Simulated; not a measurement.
Reactions of `C[Si](F)(S)Br`.

Program: an electronic-structure code. Geometries: PBE0-D4/def2-TZVP. ΔE: electronic, gas phase. CCSD(T)/CBS is the MP2 limit (def2-TZVPP, def2-QZVPP) plus CCSD(T) − MP2 in def2-TZVPP, frozen cores. This one scheme is used for every species. DFT in def2-TZVPP. For Br outer-core shells are correlated without core-valence functions, which leaves a few kJ/mol of doubt a bond. Scalar relativity is left out up to krypton. Each species was taken in one conformer, which may not be the lowest.

```
                                      reaction  CCSD(T)/CBS(def2) (kJ/mol)
`C[Si](F)(S)Br` + `BO` → `BO[Si](C)(F)S` + HBr                          -2
    `C[Si](F)(S)Br` + H₂ → `C[SiH](F)Br` + H₂S                           ?
 `C[Si](F)(S)Br` + HCl → `C[Si](F)(S)Cl` + HBr                          -4
`C[Si](F)(S)Br` + HCl → `C[Si](F)(Cl)Br` + H₂S                         -40
  `C[Si](F)(S)Br` + CH₄ → `C[Si](C)(F)S` + HBr                           ?
    `C[Si](F)(S)Br` + H₂ → `C[SiH](S)Br` + H–F                         122
```

Task: Fill in the missing values. (Best estimate.)

Result: the program gave: `C[Si](F)(S)Br` + H₂ → `C[SiH](F)Br` + H₂S: +44.3 kJ/mol; `C[Si](F)(S)Br` + CH₄ → `C[Si](C)(F)S` + HBr: +102.8 kJ/mol.

Largest T1 diagnostic: 0.014, for `BO`.

Wall times of runs on species here: MP2/def2-QZVPP single point (7 runs), 3.5 to 30 s each. They ran on 2 to 4 threads of various AMD EPYC, Arm Neoverse and Intel Xeon processors (where recorded), plus one NVIDIA H100 GPU for one of the runs. Some shared hosts and GPUs; development build.
